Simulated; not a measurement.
The numbers below are computed, except where a source is named.
Neutral einsteinium, configuration [Rn] 5f11 7s2. Code: a radial shooting solver on a logarithmic mesh with Libxc functionals. Model: Dirac Kohn-Sham, PBE, spin-unpolarised, spherical densities, point nucleus; open shells fill j = l - 1/2 first.

Unscreened Slater integrals over Kohn-Sham orbitals (hartree). Large and small components are both included. Empty in this configuration: 7p1/2.

integral,value
"F0(5f7/2,5f7/2)",0.77401
"F2(5f7/2,5f7/2)",0.37467
"F4(5f7/2,5f7/2)",0.24217
"F6(5f7/2,5f7/2)",0.17702
"F0(5f7/2,7s1/2)",0.29689
"G3(5f7/2,7s1/2)",0.016094
"F0(5f7/2,5f5/2)",0.78965
"F2(5f7/2,5f5/2)",0.38334
"F4(5f7/2,5f5/2)",0.24812
"G2(5f7/2,5f5/2)",0.38270
"G4(5f7/2,5f5/2)",0.24779
"G6(5f7/2,5f5/2)",0.18128
"F0(5f7/2,6p3/2)",0.59649
"F2(5f7/2,6p3/2)",0.25262
"G2(5f7/2,6p3/2)",0.16376
"G4(5f7/2,6p3/2)",0.11959
"F0(5f7/2,7p1/2)",0.21759
"G4(5f7/2,7p1/2)",0.0062799
"F0(7s1/2,7s1/2)",0.23212
"F0(7s1/2,5f5/2)",0.29788
"G3(7s1/2,5f5/2)",0.014398
"F0(7s1/2,6p3/2)",0.28828
"G1(7s1/2,6p3/2)",0.034110
"F0(7s1/2,7p1/2)",0.19008
"G1(7s1/2,7p1/2)",0.11345
"F0(5f5/2,5f5/2)",0.80605
"F2(5f5/2,5f5/2)",0.39286
"F4(5f5/2,5f5/2)",0.25474
"F0(5f5/2,6p3/2)",0.60346
"F2(5f5/2,6p3/2)",0.25070
"G2(5f5/2,6p3/2)",0.15610
"G4(5f5/2,6p3/2)",0.11504
"F0(5f5/2,7p1/2)",0.21800
"G2(5f5/2,7p1/2)",0.0065726
"F0(6p3/2,6p3/2)",0.52404
"F2(6p3/2,6p3/2)",0.28414
"F0(6p3/2,7p1/2)",0.21386
"G2(6p3/2,7p1/2)",0.0097100
"F0(7p1/2,7p1/2)",0.16588

Run time: the calculation behind this took 0.24 s of wall time on one thread (processor not recorded).
